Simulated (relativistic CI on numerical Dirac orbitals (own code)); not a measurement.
**Level scheme of Fm41+**

Calculated at this level of theory: Dirac-Coulomb-Breit CI, KLI orbitals optimised for each configuration, model QED (radiative potential, 1s self-energy scaled to tabulated hydrogen-like ionisation energies), unscaled Slater integrals (own radial code, finite nucleus).

Configurations in the expansion (outside the closed core [Ar] 3d10): 4s2.4p6.4d10.4f13, 4s2.4p6.4d9.4f14, 4s2.4p6.4d10.4f12.5s, 4s2.4p6.4d10.4f11.5s2, 4s2.4p6.4d10.4f12.5p, 4s2.4p5.4d10.4f14, 4s2.4p6.4d10.4f11.5s.5p, 4s2.4p6.4d10.4f12.5d, 4s2.4p6.4d10.4f11.5p2, 4s2.4p6.4d10.4f11.5s.5d, 4s2.4p6.4d9.4f12.5s2, 4s.4p6.4d10.4f14, 4s2.4p6.4d8.4f14.5s, 4s2.4p6.4d9.4f13.5p, 4s2.4p6.4d10.4f12.6s, 4s2.4p6.4d10.4f12.5g. Levels of other configurations are missing.

| No. | Configuration | Term | J | E (eV) | % | jj configuration (%) |
| --- | --- | --- | --- | --- | --- | --- |
| 41 | 4f12(3P).5p | 2D° | 5/2 | 392.876 | 27 | 4f5/2^5 4f7/2^7 5p1/2 (94) |
| 42 | 4f12(1I).5p | 2K° | 13/2 | 393.569 | 69 | 4f5/2^5 4f7/2^7 5p1/2 (98) |
| 43 | 4f12(1I).5p | 2H° | 11/2 | 394.448 | 61 | 4f5/2^5 4f7/2^7 5p1/2 (98) |
| 44 | 4f12(3P).5p | 4P° | 1/2 | 395.725 | 52 | 4f5/2^5 4f7/2^7 5p1/2 (100) |
| 45 | 4f12(3P).5p | 4D° | 3/2 | 397.378 | 47 | 4f5/2^5 4f7/2^7 5p1/2 (100) |
| 46 | 4f12(3H).5p | 4I° | 9/2 | 403.502 | 49 | 4f5/2^4 4f7/2^8 5p1/2 (99) |
| 47 | 4f12(3H).5p | 2G° | 7/2 | 405.854 | 42 | 4f5/2^4 4f7/2^8 5p1/2 (100) |
| 48 | 4f12(1D).5p | 2F° | 5/2 | 410.190 | 44 | 4f5/2^4 4f7/2^8 5p1/2 (96) |
| 49 | 4f12(1D).5p | 2D° | 3/2 | 411.428 | 40 | 4f5/2^4 4f7/2^8 5p1/2 (97) |
| 50 | 4s2.4p6.4d9.4f14 | 2D | 5/2 | 422.507 | 100 | 4d5/2^5 (100) |
| 51 | 4f12(1S).5p | 2P° | 1/2 | 425.511 | 71 | 4f5/2^4 4f7/2^8 5p1/2 (96) |
| 52 | 4s2.4p6.4d9.4f14 | 2D | 3/2 | 492.727 | 100 | 4d3/2^3 4d5/2^6 (100) |
| 53 | 4f12(3H).5p | 4I° | 15/2 | 498.960 | 94 | 4f7/2^6 5p3/2 (98) |
| 54 | 4f12(3F).5p | 4G° | 11/2 | 500.589 | 47 | 4f7/2^6 5p3/2 (98) |
| 55 | 4f12(3H).5p | 2G° | 9/2 | 500.636 | 62 | 4f7/2^6 5p3/2 (98) |
| 56 | 4f12(1G).5p | 2G° | 9/2 | 502.497 | 45 | 4f7/2^6 5p3/2 (100) |
| 57 | 4f12(3H).5p | 4H° | 13/2 | 502.516 | 66 | 4f7/2^6 5p3/2 (98) |
| 58 | 4f12(3F).5p | 2F° | 7/2 | 502.992 | 48 | 4f7/2^6 5p3/2 (99) |
| 59 | 4f12(1G).5p | 2F° | 5/2 | 503.544 | 41 | 4f7/2^6 5p3/2 (99) |
| 60 | 4f12(3F).5p | 4G° | 11/2 | 504.195 | 46 | 4f7/2^6 5p3/2 (98) |
| 61 | 4f12(1D).5p | 2D° | 5/2 | 508.351 | 50 | 4f7/2^6 5p3/2 (98) |
| 62 | 4f12(1D).5p | 2P° | 3/2 | 509.655 | 43 | 4f7/2^6 5p3/2 (96) |
| 63 | 4f12(1D).5p | 2F° | 7/2 | 511.037 | 51 | 4f7/2^6 5p3/2 (97) |
| 64 | 4f12(1D).5p | 2P° | 1/2 | 511.977 | 59 | 4f7/2^6 5p3/2 (96) |
| 65 | 4f12(3H).5p | 4G° | 7/2 | 518.037 | 58 | 4f5/2^5 4f7/2^7 5p3/2 (99) |
| 66 | 4f12(3H).5p | 4I° | 13/2 | 518.377 | 69 | 4f5/2^5 4f7/2^7 5p3/2 (100) |
| 67 | 4f12(3H).5p | 4G° | 9/2 | 519.392 | 42 | 4f5/2^5 4f7/2^7 5p3/2 (99) |
| 68 | 4f12(3H).5p | 4H° | 11/2 | 520.990 | 42 | 4f5/2^5 4f7/2^7 5p3/2 (100) |
| 69 | 4f12(3H).5p | 2I° | 11/2 | 521.662 | 35 | 4f5/2^5 4f7/2^7 5p3/2 (99) |
| 70 | 4f12(1S).5p | 2P° | 3/2 | 521.665 | 36 | 4f7/2^6 5p3/2 (94) |
| 71 | 4f12(3H).5p | 4G° | 5/2 | 521.721 | 27 | 4f5/2^5 4f7/2^7 5p3/2 (97) |
| 72 | 4f12(1G).5p | 2G° | 7/2 | 521.980 | 34 | 4f5/2^5 4f7/2^7 5p3/2 (99) |
| 73 | 4f12(3H).5p | 2H° | 9/2 | 522.181 | 30 | 4f5/2^5 4f7/2^7 5p3/2 (100) |
| 74 | 4f12(3F).5p | 2F° | 5/2 | 522.197 | 38 | 4f5/2^5 4f7/2^7 5p3/2 (99) |
| 75 | 4f12(3F).5p | 4F° | 7/2 | 522.265 | 34 | 4f5/2^5 4f7/2^7 5p3/2 (100) |
| 76 | 4f12(3F).5p | 2D° | 3/2 | 523.656 | 51 | 4f5/2^5 4f7/2^7 5p3/2 (98) |
| 77 | 4f12(3F).5p | 4G° | 9/2 | 523.873 | 52 | 4f5/2^5 4f7/2^7 5p3/2 (100) |
| 78 | 4f12(3P).5p | 4P° | 5/2 | 527.312 | 45 | 4f5/2^5 4f7/2^7 5p3/2 (96) |
| 79 | 4f12(1I).5p | 2H° | 9/2 | 527.679 | 88 | 4f5/2^5 4f7/2^7 5p3/2 (98) |
| 80 | 4f12(1I).5p | 2K° | 15/2 | 527.733 | 94 | 4f5/2^5 4f7/2^7 5p3/2 (98) |
| 81 | 4f12(3P).5p | 2P° | 1/2 | 528.653 | 47 | 4f5/2^5 4f7/2^7 5p3/2 (91) |
| 82 | 4f12(3F).5p | 4D° | 3/2 | 529.069 | 30 | 4f5/2^5 4f7/2^7 5p3/2 (93) |
| 83 | 4f12(3P).5p | 4D° | 7/2 | 529.637 | 52 | 4f5/2^5 4f7/2^7 5p3/2 (94) |
| 84 | 4f12(1I).5p | 2I° | 11/2 | 532.120 | 60 | 4f5/2^5 4f7/2^7 5p3/2 (97) |
| 85 | 4f12(1I).5p | 2I° | 13/2 | 533.261 | 71 | 4f5/2^5 4f7/2^7 5p3/2 (98) |
| 86 | 4f12(3P).5p | 2S° | 1/2 | 533.369 | 36 | 4f5/2^5 4f7/2^7 5p3/2 (98) |
| 87 | 4f12(3P).5p | 4D° | 5/2 | 533.762 | 59 | 4f5/2^5 4f7/2^7 5p3/2 (99) |
| 88 | 4f12(3P).5p | 4S° | 3/2 | 535.333 | 41 | 4f5/2^5 4f7/2^7 5p3/2 (99) |
| 89 | 4f12(3H).5p | 4G° | 5/2 | 538.388 | 57 | 4f5/2^4 4f7/2^8 5p3/2 (97) |
| 90 | 4f12(3H).5p | 2I° | 11/2 | 539.851 | 40 | 4f5/2^4 4f7/2^8 5p3/2 (99) |
| 91 | 4f12(3H).5p | 4H° | 7/2 | 540.138 | 40 | 4f5/2^4 4f7/2^8 5p3/2 (99) |
| 92 | 4f12(3H).5p | 2H° | 9/2 | 541.687 | 35 | 4f5/2^4 4f7/2^8 5p3/2 (99) |
| 93 | 4f12(1D).5p | 2P° | 3/2 | 545.576 | 37 | 4f5/2^4 4f7/2^8 5p3/2 (95) |
| 94 | 4f12(1D).5p | 2D° | 5/2 | 545.603 | 38 | 4f5/2^4 4f7/2^8 5p3/2 (97) |
| 95 | 4f12(1D).5p | 2F° | 7/2 | 547.688 | 44 | 4f5/2^4 4f7/2^8 5p3/2 (96) |
| 96 | 4f12(1D).5p | 2P° | 1/2 | 549.177 | 54 | 4f5/2^4 4f7/2^8 5p3/2 (93) |
| 97 | 4f12(1S).5p | 2P° | 3/2 | 562.112 | 62 | 4f5/2^4 4f7/2^8 5p3/2 (96) |
| 98 | 4s2.4p6.4d10.4f11.5s2 | 4I° | 15/2 | 567.171 | 79 | 4f7/2^5 (95) |
| 99 | 4s2.4p6.4d10.4f11.5s2 | 2G° | 9/2 | 572.396 | 45 | 4f7/2^5 (99) |
| 100 | 4s2.4p6.4d10.4f11.5s2 | 2H° | 11/2 | 574.373 | 51 | 4f7/2^5 (95) |
| 101 | 4s2.4p6.4d10.4f11.5s2 | 2P° | 3/2 | 575.834 | 38 | 4f7/2^5 (98) |
| 102 | 4s2.4p6.4d10.4f11.5s2 | 2D° | 5/2 | 581.786 | 58 | 4f7/2^5 (93) |
| 103 | 4s2.4p6.4d10.4f11.5s2 | 2F° | 7/2 | 585.147 | 45 | 4f7/2^5 (91) |
| 104 | 4s2.4p6.4d10.4f11.5s2 | 4I° | 13/2 | 585.436 | 93 | 4f5/2^5 4f7/2^6 (98) |
| 105 | 4s2.4p6.4d10.4f11.5s2 | 2H° | 9/2 | 590.261 | 38 | 4f5/2^5 4f7/2^6 (98) |
| 106 | 4s2.4p6.4d10.4f11.5s2 | 4G° | 11/2 | 591.535 | 42 | 4f5/2^5 4f7/2^6 (94) |
| 107 | 4s2.4p6.4d10.4f11.5s2 | 4F° | 7/2 | 592.098 | 61 | 4f5/2^5 4f7/2^6 (99) |
| 108 | 4s2.4p6.4d10.4f11.5s2 | 2K° | 15/2 | 592.845 | 60 | 4f5/2^5 4f7/2^6 (93) |
| 109 | 4s2.4p6.4d10.4f11.5s2 | 4S° | 3/2 | 592.993 | 49 | 4f5/2^5 4f7/2^6 (98) |
| 110 | 4s2.4p6.4d10.4f11.5s2 | 4G° | 9/2 | 595.076 | 69 | 4f5/2^5 4f7/2^6 (97) |

Energies count from the lowest computed level; ° marks odd parity. Percentages are summed over parent terms; the parents shown are those of the largest component, closed shells are left out there. Filled j subshells are mostly left out of the jj labels.

The mean weight of the leading LS term, summed over parents, in these 70 levels is 52 %, and that of the leading jj configuration (from the same eigenvectors) 97 %, so jj coupling describes them better and the LS labels are nominal.

At this charge energies of transitions that change n are usually good to better than 1 %, and those within a shell (Δn = 0) to a few per cent.

LS names give the leading component of a level, which can be under half, so a name can repeat, a term be missing and a line seem to break the LS rules.

Timing: the calculation behind this took 3.1 s (wall time) on one thread (processor not recorded).
